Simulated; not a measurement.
Compare A (`BNC=C`) with its isomer B (`CN1BC1`).

Gas-phase electronic energies from the program, PBE0-D4/def2-TZVP geometries. CCSD(T)/CBS is the MP2 limit (def2-TZVPP, def2-QZVPP) plus CCSD(T) − MP2 in def2-TZVPP, frozen cores. DFT in def2-TZVPP. One conformer a species, not always the lowest.

Q: Which isomer does CCSD(T)/CBS put lower? Give the gap. (Best estimate.)

A: the program gave: A, by 27.8 kcal/mol.

Q: Give E(B) − E(A) in kcal/mol with B2PLYP, ωB97M-V, CCSD/def2-TZVPP, PBE0-D4, PBE-D4, CCSD(T)/def2-SVP, CCSD(T)/def2-TZVPP. (An estimate is asked.)

A: the program gave: B2PLYP 28.3, ωB97M-V 26.1, CCSD/def2-TZVPP 28.1, PBE0-D4 24.3, PBE-D4 24.5, CCSD(T)/def2-SVP 25.8, CCSD(T)/def2-TZVPP 28.0. None reverses the order clearly.

Q: Does the order hold for the free energy at 298.15 K (harmonic terms from PBE0-D4)? (Estimate.)

A: Computed: Yes: G(B) − G(A) = +28.0 kcal/mol, for one conformer each.

Largest T1 diagnostic: 0.013.

Leaving LDA and LC-ωPBE aside and taking each functional with its dispersion term where it has one, the values, not all of them listed here, spread over 5.0 kcal/mol, from PBE0-D4 to BHLYP-D4. LDA lies −2.1 kcal/mol from PBE without D4. In def2-TZVPP, CCSD(T) changes the Hartree–Fock value by −4.7 kcal/mol (the triples alone add −0.1 kcal/mol) and MP2 changes it by −6.7 kcal/mol.

Wall times of runs on species here (10 atoms): LC-wPBE/def2-TZVPP single point (2 runs), 1.1 to 2.2 s each; PBE0-D4/def2-TZVPP single point (2 runs), 1.3 to 2.2 s each; PBE0-D4/def2-TZVP relaxation (2 runs), 9 to 12 s each; PBE0-D4/def2-TZVP vibrational analysis (2 runs), 56 s to 1.7 min each. They ran on 2 to 4 threads of AMD EPYC 7R43 or Arm Neoverse V2. The hosts were shared, and the program was a development build.
